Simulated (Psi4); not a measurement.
H4F2Ga2, singlet, geometry from GFN2-xTB (such geometries of metal compounds can be far from the true shape); HF/STO-3G in Psi4 1.11.

Input for Psi4:
```
memory 2 GB

molecule {
0 1
Ga    1.56446201    0.01320108    0.00068489
Ga   -1.56446201   -0.01320108   -0.00068489
F    -0.01047728    1.24119614    0.00902794
H     2.15845771    0.00795785    1.41089961
H     2.15951905    0.02847765   -1.40900930
F     0.01047728   -1.24119614   -0.00902794
H    -2.15951905   -0.02847765    1.40900930
H    -2.15845771   -0.00795785   -1.41089961
}

set {
  basis sto-3g
  scf_type pk
  puream true
  d_convergence 1e-8
}

energy('scf')
print_variables()
```

Q: What does Psi4 print? Leave out banner, timings and long lists.

A: 
```
   => Loading Basis Set <=

    Name: STO-3G
    Role: ORBITAL
    Keyword: BASIS

         ---------------------------------------------------------
                                   SCF
               by Justin Turney, Rob Parrish, Andy Simmonett
                          and Daniel G. A. Smith
                              RHF Reference
         ---------------------------------------------------------

  ==> Geometry <==

    Molecular point group: ci
    Full point group: Ci

    Geometry (in Angstrom), charge = 0, multiplicity = 1:

       Center              X                  Y                   Z               Mass
    ------------   -----------------  -----------------  -----------------  -----------------
         GA           1.564462010000     0.013201080000     0.000684890000    68.925573500000
         GA          -1.564462010000    -0.013201080000    -0.000684890000    68.925573500000
         F           -0.010477280000     1.241196140000     0.009027940000    18.998403162730
         H            2.158457710000     0.007957850000     1.410899610000     1.007825032230
         H            2.159519050000     0.028477650000    -1.409009300000     1.007825032230
         F            0.010477280000    -1.241196140000    -0.009027940000    18.998403162730
         H           -2.159519050000    -0.028477650000     1.409009300000     1.007825032230
         H           -2.158457710000    -0.007957850000    -1.410899610000     1.007825032230

  Running in ci symmetry.

  Rotational constants: A =      0.25328  B =      0.04628  C =      0.04064 [cm^-1]
  Rotational constants: A =   7593.00912  B =   1387.53791  C =   1218.49551 [MHz]
  Nuclear repulsion =  548.996307825073700

  Charge       = 0
  Multiplicity = 1
  Electrons    = 84
  Nalpha       = 42
  Nbeta        = 42

  ==> Algorithm <==

  SCF Algorithm Type is PK.
  DIIS enabled.
  MOM disabled.
  Fractional occupation disabled.
  Guess Type is SAD.
  Energy threshold   = 1.00e-06
  Density threshold  = 1.00e-08
  Integral threshold = 1.00e-12

  ==> Primary Basis <==

  Basis Set: STO-3G
    Blend: STO-3G
    Number of shells: 26
    Number of basis functions: 50
    Number of Cartesian functions: 52
    Spherical Harmonics?: true
    Max angular momentum: 2

  ==> Integral Setup <==

  Using in-core PK algorithm.
   Calculation information:
      Number of atoms:                   8
      Number of AO shells:              26
      Number of primitives:             78
      Number of atomic orbitals:        52
      Number of basis functions:        50

      Integral cutoff                 1.00e-12
      Number of threads:                 1

  Performing in-core PK
  Using 1626900 doubles for integral storage.
  We computed 45999 shell quartets total.
  Whereas there are 61776 unique shell quartets.

  ==> DiskJK: Disk-Based J/K Matrices <==

    J tasked:                  Yes
    K tasked:                  Yes
    wK tasked:                  No
    Schwarz Cutoff:          1E-12

  Minimum eigenvalue in the overlap matrix is 2.8437415377E-01.
  Reciprocal condition number of the overlap matrix is 1.5829685674E-01.
    Using symmetric orthogonalization.

  ==> Pre-Iterations <==

  SCF Guess: Superposition of Atomic Densities via on-the-fly atomic UHF (no occupation information).

   -------------------------
    Irrep   Nso     Nmo
   -------------------------
     Ag        25      25
     Au        25      25
   -------------------------
    Total      50      50
   -------------------------

  ==> Iterations <==

                        Total Energy        Delta E     RMS |[F,P]|

   @RHF iter SAD: -3993.54663304167525   -3.99355e+03   0.00000e+00
   @RHF iter   1: -3999.65749532078917   -6.11086e+00   2.51564e-02 DIIS/ADIIS
   @RHF iter   2: -4000.24936438480108   -5.91869e-01   3.20121e-03 DIIS/ADIIS
   @RHF iter   3: -4000.26117968732251   -1.18153e-02   6.61843e-04 DIIS/ADIIS
   @RHF iter   4: -4000.26200368301306   -8.23996e-04   3.02982e-04 DIIS/ADIIS
   @RHF iter   5: -4000.26230092002015   -2.97237e-04   1.11950e-04 DIIS/ADIIS
   @RHF iter   6: -4000.26237034303540   -6.94230e-05   4.46169e-05 DIIS
   @RHF iter   7: -4000.26238337345239   -1.30304e-05   1.70289e-05 DIIS
   @RHF iter   8: -4000.26238530008277   -1.92663e-06   6.02019e-06 DIIS
   @RHF iter   9: -4000.26238548756419   -1.87481e-07   2.24901e-06 DIIS
   @RHF iter  10: -4000.26238551390725   -2.63431e-08   4.47248e-07 DIIS
   @RHF iter  11: -4000.26238551445886   -5.51609e-10   6.14579e-08 DIIS
   @RHF iter  12: -4000.26238551447022   -1.13687e-11   2.17363e-08 DIIS
   @RHF iter  13: -4000.26238551447022    0.00000e+00   3.17514e-09 DIIS
  Energy and wave function converged.

  ==> Post-Iterations <==

    Orbital Energies [Eh]
    ---------------------

    Doubly Occupied:

       1Au  -374.584768     1Ag  -374.584764     2Au   -46.655042
       2Ag   -46.654582     3Ag   -41.874010     3Au   -41.874005
       4Ag   -41.872897     4Au   -41.872873     5Au   -41.871759
       5Ag   -41.871722     6Ag   -25.914557     6Au   -25.914198
       7Au    -5.762852     7Ag    -5.762728     8Ag    -3.909303
       8Au    -3.909074     9Ag    -3.907732     9Au    -3.907726
      10Au    -3.907012    10Ag    -3.906463    11Ag    -1.471248
      11Au    -1.448167    12Au    -0.610313    12Ag    -0.581816
      13Au    -0.530421    13Ag    -0.493208    14Ag    -0.485597
      15Ag    -0.482122    14Au    -0.452034    15Au    -0.432047
      16Ag    -0.418011    16Au    -0.397744    17Au    -0.319169
      17Ag    -0.318856    18Au    -0.314362    18Ag    -0.312575
      19Ag    -0.303329    19Au    -0.300361    20Ag    -0.298015
      20Au    -0.294897    21Ag    -0.269333    21Au    -0.263438

    Virtual:

      22Au     0.229136    22Ag     0.335138    23Ag     0.335454
      23Au     0.452125    24Ag     0.454451    24Au     0.459762
      25Au     0.643903    25Ag     0.702677

    Final Occupation by Irrep:
             Ag    Au
    DOCC [    21,   21 ]
    NA   [    21,   21 ]
    NB   [    21,   21 ]

  @RHF Final Energy: -4000.26238551447022

   => Energetics <=

    Nuclear Repulsion Energy =            548.9963078250736999
    One-Electron Energy =               -6715.8871343409064139
    Two-Electron Energy =                2166.6284410013622619
    Total Energy =                      -4000.2623855144702247

Computation Completed

Properties will be evaluated at   0.000000,   0.000000,   0.000000 [a0]

Properties computed using the SCF density matrix

 Multipole Moments:

 ------------------------------------------------------------------------------------
     Multipole            Electronic (a.u.)      Nuclear  (a.u.)        Total (a.u.)
 ------------------------------------------------------------------------------------

 L = 1.  Multiply by 2.5417464519 to convert [e a0] to [Debye]
 Dipole X            :          0.0000000            0.0000000            0.0000000
 Dipole Y            :          0.0000000           -0.0000000           -0.0000000
 Dipole Z            :          0.0000000            0.0000000            0.0000000
 Magnitude           :                                                    0.0000000

 ------------------------------------------------------------------------------------

  Variable Map:
  ----------------------------------------------------------------------------
  "CURRENT ENERGY"           =>   -4000.262385514470
  "CURRENT REFERENCE ENERGY" =>   -4000.262385514470
  "DD SOLVATION ENERGY"      =>       0.000000000000
  "HF KINETIC ENERGY"        =>    3992.148948473694
  "HF POTENTIAL ENERGY"      =>   -7992.411333988164
  "HF TOTAL ENERGY"          =>   -4000.262385514470
  "HF VIRIAL RATIO"          =>       2.002032348278
  "NUCLEAR REPULSION ENERGY" =>     548.996307825074
  "ONE-ELECTRON ENERGY"      =>   -6715.887134340906
  "PCM POLARIZATION ENERGY"  =>       0.000000000000
  "PE ENERGY"                =>       0.000000000000
  "SCF ITERATION ENERGY"     =>   -4000.262385514470
  "SCF ITERATIONS"           =>      13.000000000000
  "SCF TOTAL ENERGY"         =>   -4000.262385514470
  "TWO-ELECTRON ENERGY"      =>    2166.628441001362

  Array Variable Map:
  ----------------------------------------------------------------------------
  "CURRENT DIPOLE"           =>       0.000000000000 ... 0.000000000000 1 by 3
  "SCF DIPOLE"               =>       0.000000000000 ... 0.000000000000 1 by 3
  "SCF TOTAL ENERGIES"       =>   -3993.546633041675 ... -4000.262385514470 1 by 14
```
